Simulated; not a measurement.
Species: Db V. Configuration: [Rn] 5f14 6d1 (the NIST ground configuration). All-electron calculation, scalar-relativistic Kohn-Sham, LDA (Slater exchange, Perdew-Wang correlation), spin-polarised, spherical densities, finite nucleus; open shells are filled with parallel spins first (spin-orbit coupling, left out, can overturn this in heavy ions); Fermi nuclear charge, rms radius 5.96 fm (estimated from 0.836 A^(1/3) + 0.57 fm). Program: a radial shooting solver on a logarithmic mesh with Libxc functionals.

Local quantities along the radius. ELF = 1/(1 + alpha^2) is the electron localisation function; alpha = (tau - tau_W)/tau_unif compares the Pauli kinetic energy density with that of the uniform gas (summed over spins). tau is taken from the large components.

```
   r/bohr * ELF (the largest magnitude, 0.999, reaches the edge; | marks zero)
 0.001404 |                                                      *
 0.001635 |                                                      *
 0.001903 |                                                      *
 0.002215 |                                                      *
 0.002579 |                                                      *
 0.003027 |                                                      *
 0.003523 |                                                      *
 0.004102 |                                                      *
 0.004775 |                                                     *
 0.005604 |                                                    *
 0.006524 |                                                   *
 0.007595 |                                               *
 0.008841 |                                         *
  0.01029 |                                 *
  0.01208 |                        *
  0.01406 |                  *
  0.01637 |                  *
  0.01906 |                     *
  0.02236 |                             *
  0.02603 |                                    *
  0.03031 |                                        *
  0.03528 |                                        *
  0.04108 |                                    *
   0.0482 |                            *
  0.05612 |                    *
  0.06533 |                   *
  0.07605 |                         *
  0.08925 |                                  *
   0.1039 |                                     *
    0.121 |                                  *
   0.1408 |                        *
   0.1639 |                 *
   0.1924 |                       *
    0.224 |                                  *
   0.2607 |                                      *
   0.3035 |                                  *
   0.3562 |                     *
   0.4146 |               *
   0.4827 |                       *
    0.562 |                                 *
   0.6542 |                                  *
   0.7677 |                             *
   0.8938 |                         *
     1.04 |                         *
    1.211 |                           *
    1.421 |                            *
    1.655 |                         *
    1.926 |                  *
    2.243 |         *
    2.611 |   *
    3.064 |*
    3.567 *
    4.152 *
    4.834 *
    5.673 *
```

On this mesh the ELF has minima near r = 0.016, 0.065, 0.16, 0.41, 1.0 bohr, which separate the shells, and maxima near 0.035 (0.75), 0.10 (0.70), 0.26 (0.71), 0.65 (0.63), 1.4 (0.53).

Timing: the run behind this took 0.51 s (wall time) on one thread (processor not recorded).
